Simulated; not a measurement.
A set of 12 reactions (substitution), with CCSD(T)/CBS values in kJ/mol:

```
                                                                      reaction     ΔE
                                      `CC(C)=CF` + CH₃OH → `CO/C(C)=C\F` + CH₄   25.1
                                     `C/C=C(\N)F` + `BO` → `BO/C(F)=C/C` + NH₃   21.7
        `CCC(C)C#N` + `[OH][Ga]([Cl])[Cl]` → `C[O][Ga]([Cl])[Cl]` + `CC(C)C#N`   62.6
                      `C[S][Sn][NH2]` + `CC(O)S` → `COC(C)S` + `[NH2][Sn][SH]`    6.9
                                       `C/C=C(\N)F` + NH₃ → `N/C=C(\N)F` + CH₄   21.3
                                    `CC(O)NC=O` + H₂Se → `CC(O)[SeH]` + `NC=O`    8.7
                `CC(C)[O][Sn][O]C(C)C` + `BN` → `BNC(C)C` + `CC(C)[O][Sn][OH]`   -4.2
                             `CC=C1CC1` + `COB(O)Br` → `COB(Br)OC` + `C=C1CC1`   62.5
                                        `CB(C)C=O` + H₂Te → `O=C[TeH]` + `CBC`    3.9
               `CN[SiH](F)OC` + `FC([SiH3])S` → `CSC(F)[SiH3]` + `CO[SiH](N)F`  -37.7
`C/C(F)=C\O` + `[OH][Zr]([F])([F])[Br]` → `C[O][Zr]([F])([F])[Br]` + `O/C=C\F`   47.6
                                         `C=C/C=C\O` + H–F → `O/C=C\F` + `C=C`   81.1
```

Program: an electronic-structure code. Geometries: PBE0-D4/def2-TZVP. ΔE: electronic, gas phase. CCSD(T)/CBS is the MP2 limit (def2-TZVPP, def2-QZVPP) plus CCSD(T) − MP2 in def2-TZVPP, frozen cores. This one scheme is used for every species. Double bonds are as drawn, so ΔE can hold a change between cis and trans. Functionals use def2-TZVPP. Elements past krypton have def2 core potentials. For Br, Ga, Se, Sn, Te, Zr outer-core shells are correlated without core-valence functions, which leaves a few kJ/mol of doubt a bond. Scalar relativity is left out up to krypton. One conformer a species, not always the lowest.

Give the mean, mean absolute and largest difference (level minus CCSD(T)/CBS, kJ/mol) for: PBE-D4, r2SCAN-D4, PBE0-D4, ωB97X-V, ωB97M-V, PBE, r2SCAN, HF/def2-TZVPP, MP2/def2-TZVPP, SCS-MP2/def2-TZVPP, CCSD/def2-TZVPP, CCSD(T)/def2-TZVPP, MP2/def2-QZVPP, SCS-MP2/def2-QZVPP. (An estimate is asked.)

The calculation gave: 
| level | mean | mean absolute | largest |
| --- | --- | --- | --- |
| PBE-D4 | -3.3 | 4.3 | -13.4 |
| r2SCAN-D4 | -2.9 | 4.0 | -11.1 |
| PBE0-D4 | -0.7 | 2.5 | -4.9 |
| ωB97X-V | -2.6 | 5.2 | -17.0 |
| ωB97M-V | -1.5 | 3.8 | -14.2 |
| PBE | -4.4 | 5.2 | -14.5 |
| r2SCAN | -3.3 | 4.1 | -11.7 |
| HF/def2-TZVPP | -3.8 | 9.5 | -26.9 |
| MP2/def2-TZVPP | 1.9 | 3.0 | 12.1 |
| SCS-MP2/def2-TZVPP | -0.6 | 1.6 | -5.0 |
| CCSD/def2-TZVPP | -0.3 | 3.5 | 8.5 |
| CCSD(T)/def2-TZVPP | -0.6 | 2.7 | 4.2 |
| MP2/def2-QZVPP | 2.1 | 4.5 | 13.9 |
| SCS-MP2/def2-QZVPP | -0.3 | 1.4 | -3.1 |

The largest T1 diagnostic in the set is 0.016, for `O=C[TeH]` (customary mark 0.02).

CCSD(T)/CBS is a level of theory with its own doubt, and the functionals carry their triple-zeta basis error, so these figures describe this set and don't rank the functionals.

Wall-clock times of runs on species here (2 to 23 atoms): PBE-D4/def2-TZVPP single point (44 runs), 0.2 to 21 s each on 2 to 4 threads, plus one NVIDIA H100 GPU for 5 of the runs; r2SCAN-D4/def2-TZVPP single point (44 runs), 0.5 to 20 s each on 2 to 4 threads, plus one NVIDIA H100 GPU for 5 of the runs; wB97X-V/def2-TZVPP single point (44 runs), 0.4 to 19 s each on 2 to 4 threads, plus one NVIDIA H100 GPU for 5 of the runs; CCSD(T)/def2-QZVPP single point (10 runs), 0.75 to 87 s each on 2 threads, plus one NVIDIA H100 GPU for 2 of the runs; PBE0-D4/def2-TZVP relaxation (44 runs), 0.76 s to 3.5 min each on 2 to 4 threads, plus one NVIDIA H100 GPU for 7 of the runs; PBE0-D4/def2-TZVP vibrational analysis (31 runs), 1.2 s to 4.7 min each on 2 to 4 threads, plus one NVIDIA H100 GPU for 3 of the runs. They ran on various AMD EPYC, Arm Neoverse and Intel Xeon processors (where recorded). Some hosts and some GPUs were shared, so the times are rough. The program was a development build.
